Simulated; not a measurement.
Results of a calculation; reference values are marked as such.
Problem. Species: Rn4+. Configuration: [Hg] 6p2 (the NIST ground configuration). Code: a radial shooting solver on a logarithmic mesh with Libxc functionals. Model: scalar-relativistic Kohn-Sham, r2SCAN, spin-polarised, spherical densities, finite nucleus; open shells are filled with parallel spins first (spin-orbit coupling, left out, can overturn this in heavy ions); meta-GGA in the generalised Kohn-Sham scheme; Fermi nuclear charge, rms radius 5.6915 fm. Some entries of the table are withheld. Estimate them.

orbital,occ.,eigenvalue (hartree),<1/r> (bohr^-1),<r> (bohr)
1s up,1,-3627.652,109.2,0.01504
1s down,1,-3627.648,109.2,0.01504
2s up,1,-663.1394,25.72,0.06324
2s down,1,-663.1390,25.72,0.06324
2p up,3,-562.6375,22.18,0.05800
2p down,3,-562.6356,22.18,0.05800
3s up,1,-164.3402,9.532,0.1630
3s down,1,-164.3391,9.532,0.1630
3p up,3,-135.8075,8.514,0.1659
3p down,3,-135.8059,8.514,0.1659
3d up,5,-108.3660,7.947,0.1506
3d down,5,-108.3644,7.947,0.1506
4s up,1,-40.69548,4.122,0.3565
4s down,1,-40.69239,4.122,0.3565
4p up,3,-31.31557,3.683,0.3812
4p down,3,-31.31246,3.683,0.3812
4d up,5,-20.94445,3.318,0.3985
4d down,5,-20.94087,3.319,0.3985
4f up,7,-9.66157,2.950,0.4072
4f down,7,-9.65752,2.950,0.4071
5s up,1,-9.14216,1.784,0.7706
5s down,1,-9.13281,1.782,0.7711
5p up,3,-6.40422,1.542,0.8705
5p down,3,-6.39790,1.541,0.8705
5d up,5,-3.33150,1.229,1.068
5d down,5,-3.31895,1.235,1.061
6s up,1,-2.33197,0.7364,1.760
6s down,1,-2.23777,0.7545,1.730
6p up,2,-1.68914,0.6137,2.079
6p down,0,-1.57256,0.6224,2.061
6d up,0,-0.97011,(1),2.749
5f up,0,(2),0.6306,2.036
7s up,0,-0.88291,0.3730,3.538
6d down,0,-0.85667,(3),2.733
5f down,0,(4),0.6623,1.942

Solution. 
(1) 6d up <1/r> (bohr^-1): 0.4677
(2) 5f up eigenvalue (hartree): -0.88926
(3) 6d down <1/r> (bohr^-1): 0.4667
(4) 5f down eigenvalue (hartree): -0.81187

Timing: the run behind this needed 0.32 s of wall time on one thread (processor not recorded).
